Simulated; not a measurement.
A set of 12 reactions (ligand exchange), with CCSD(T)/CBS values in kJ/mol:

```csv
reaction,ΔE
`CNB(F)[SiH3]` + `BCO` → `BCO[SiH3]` + `CNBF`,-107.9
`OB(O)CI` + `FC(F)(F)[TeH]` → `OB(O)[Te]C(F)(F)F` + `CI`,-51.2
`N[Si](N)([SiH3])Cl` + `[AsH3]` → `[SiH3][AsH2]` + `N[SiH](N)Cl`,-36.7
`CC(F)[SiH2]F` + `[SiH3]S` → `F[SiH2]S[SiH3]` + `CCF`,-94.6
`CC([SiH3])I` + `CCB(O)O` → `CCB(O)O[SiH3]` + `CCI`,-92.1
`CC(F)[SiH2]F` + `NCF` → `FCN[SiH2]F` + `CCF`,-86.7
`C[SiH2][SnH2][CH3]` + `N=CO` → `[CH3][SnH2][O]C=N` + `C[SiH3]`,1.4
`BO[Si](O)(O)O` + `C[O][Ti]([OH])([O]C)[O]C` → `C[O][Ti]([O]C)([O]C)[O][Si](O)(O)O` + `BO`,-47.4
`F[SiH](F)[GeH3]` + `CN[SiH2]O` → `CN([SiH2]O)[SiH](F)F` + GeH₄,-84.6
`C[SiH2][AlH][F]` + `[SiH3]S` → `[F][AlH][S][SiH3]` + `C[SiH3]`,-126.4
`F[SiH](F)[S][GeH3]` + `O[SiH2]S` → `F[SiH](F)O[SiH2]S` + `[SH][GeH3]`,-63.7
`BC([SiH3])Br` + `OC[SiH2]S` → `[SiH3]OC[SiH2]S` + `BCBr`,-93.9
```

Isolated molecules relaxed with PBE0-D4/def2-TZVP; ΔE leaves out vibrations. CCSD(T)/CBS is the MP2 limit (def2-TZVPP, def2-QZVPP) plus CCSD(T) − MP2 in def2-TZVPP, frozen cores. This one scheme is used for every species. Functionals use def2-TZVPP. Elements past krypton have def2 core potentials. For As, Br, Ge, I, Sn, Te, Ti outer-core shells are correlated without core-valence functions, which leaves a few kJ/mol of doubt a bond. Scalar relativity is left out up to krypton. Each species was taken in one conformer, which may not be the lowest. Close contacts that the SMILES don't draw, and that count in the energies: O···B 1.68 Å in `BCO`; Br···B 2.32 Å in `BCBr`.

Give the mean, mean absolute and largest difference (level minus CCSD(T)/CBS, kJ/mol) for: PBE-D4, r2SCAN-D4, PBE0-D4, B2PLYP, PBE, r2SCAN, HF/def2-TZVPP, SCS-MP2/def2-TZVPP, CCSD/def2-TZVPP, CCSD(T)/def2-TZVPP, HF/def2-QZVPP, HF/CBS(def2), MP2/CBS(def2), CCSD/CBS(def2). (An estimate is asked.)

The calculation gave: 
| level | mean | mean absolute | largest |
| --- | --- | --- | --- |
| PBE-D4 | 11.2 | 11.6 | 29.8 |
| r2SCAN-D4 | 2.4 | 3.2 | 9.0 |
| PBE0-D4 | 7.0 | 7.4 | 16.8 |
| B2PLYP | -1.6 | 3.6 | -7.9 |
| PBE | 11.6 | 11.8 | 28.3 |
| r2SCAN | 2.7 | 3.4 | 8.6 |
| HF/def2-TZVPP | -11.7 | 14.4 | -56.7 |
| SCS-MP2/def2-TZVPP | -4.4 | 4.6 | -9.8 |
| CCSD/def2-TZVPP | -1.2 | 3.4 | -8.6 |
| CCSD(T)/def2-TZVPP | -0.1 | 2.2 | -3.6 |
| HF/def2-QZVPP | -12.8 | 15.6 | -59.5 |
| HF/CBS(def2) | -12.9 | 15.7 | -59.9 |
| MP2/CBS(def2) | -3.2 | 4.5 | -11.3 |
| CCSD/CBS(def2) | -1.1 | 2.5 | -9.0 |

The largest T1 diagnostic in the set is 0.022, for `C[O][Ti]([OH])([O]C)[O]C` (customary mark 0.02).

CCSD(T)/CBS is a level of theory with its own doubt, and the functionals carry their triple-zeta basis error, so these figures describe this set and don't rank the functionals.

Wall-clock times of runs on species here (4 to 24 atoms): PBE-D4/def2-TZVPP single point (44 runs), 0.35 to 23 s each on 2 to 11 threads, plus one NVIDIA H100 GPU for 6 of the runs; r2SCAN-D4/def2-TZVPP single point (44 runs), 0.65 to 30 s each on 2 to 11 threads, plus one NVIDIA H100 GPU for 6 of the runs; CCSD(T)/def2-QZVPP single point (7 runs), 10 s to 9.2 min each on 2 to 4 threads, plus one NVIDIA H100 GPU for 2 of the runs; PBE0-D4/def2-TZVP vibrational analysis (30 runs), 4.7 s to 8.5 min each on 2 to 4 threads. They ran on various AMD EPYC, Arm Neoverse and Intel Xeon processors (where recorded). Some hosts and some GPUs were shared, so the times are rough. The program was a development build.
